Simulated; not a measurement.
Reactions of CH$_{7}$FO$_{3}$Si$_{2}$, SMILES `CO[SiH2][Si](O)(O)F`.

Isolated molecules relaxed with PBE0-D4/def2-TZVP; ΔE leaves out vibrations. CCSD(T)/CBS is the MP2 limit (def2-TZVPP, def2-QZVPP) plus CCSD(T) − MP2 in def2-TZVPP, frozen cores. This one scheme is used for every species. Functionals use def2-TZVPP. No spin–orbit coupling; open shells (•) take unrestricted orbitals. One conformer a species, not always the lowest.

| reaction | CCSD(T)/CBS(def2) (eV) |
| --- | --- |
| `CO[SiH2][Si](O)(O)F` + H–F → `O[Si](O)(F)[SiH2]F` + CH₃OH | -0.35 |
| `CO[SiH2][Si](O)(O)F` → `CO[SiH2]O[SiH](O)F` | -1.58 |
| `CO[SiH2][Si](O)(O)F` + `BO` → `CO[SiH2]BO` + `O[SiH](O)F` | -0.01 |
| `CO[SiH2][Si](O)(O)F` + H₂ → `O[Si](O)(F)[SiH3]` + CH₃OH | 0.64 |
| `CO[SiH2][Si](O)(O)F` + H₂O → `O[Si](O)(O)F` + `CO[SiH3]` | ? |
| `CO[SiH2][Si](O)(O)F` → `O[Si](O)F`• + `CO[SiH2]`• | 3.64 |
| `CO[SiH2][Si](O)(O)F` → `O[Si](O)(F)[SiH3]` + `C=O` | 1.94 |
| `CO[SiH2][Si](O)(O)F` + `O[SiH](O)O` → `CO[SiH2]O[SiH](O)O` + `O[SiH](O)F` | -1.58 |
| `CO[SiH2][Si](O)(O)F` → `C[Si@H](O)O[Si@@H](O)F` | ? |
| `CO[SiH2][Si](O)(O)F` + HCl → `O[Si](O)(F)Cl` + `CO[SiH3]` | ? |

(1) Fill in the missing values. (Best estimate.)

Largest T1 diagnostic: 0.015, for `C=O`.

## Answers

(1) The calculation gave: `CO[SiH2][Si](O)(O)F` + H₂O → `O[Si](O)(O)F` + `CO[SiH3]`: -1.34 eV; `CO[SiH2][Si](O)(O)F` → `C[Si@H](O)O[Si@@H](O)F`: -2.72 eV; `CO[SiH2][Si](O)(O)F` + HCl → `O[Si](O)(F)Cl` + `CO[SiH3]`: -1.19 eV.

Wall-clock times of runs on species here (2 to 15 atoms): PBE0-D4/def2-TZVPP single point (21 runs), 0.05 to 10 s each on 2 to 4 threads, plus one NVIDIA H100 GPU for 4 of the runs; PBE0-D4/def2-TZVP vibrational analysis (15 runs), 0.15 s to 4.1 min each on 2 to 4 threads. They ran on various AMD EPYC and Arm Neoverse processors (where recorded). Some hosts and some GPUs were shared, and the program was a development build.
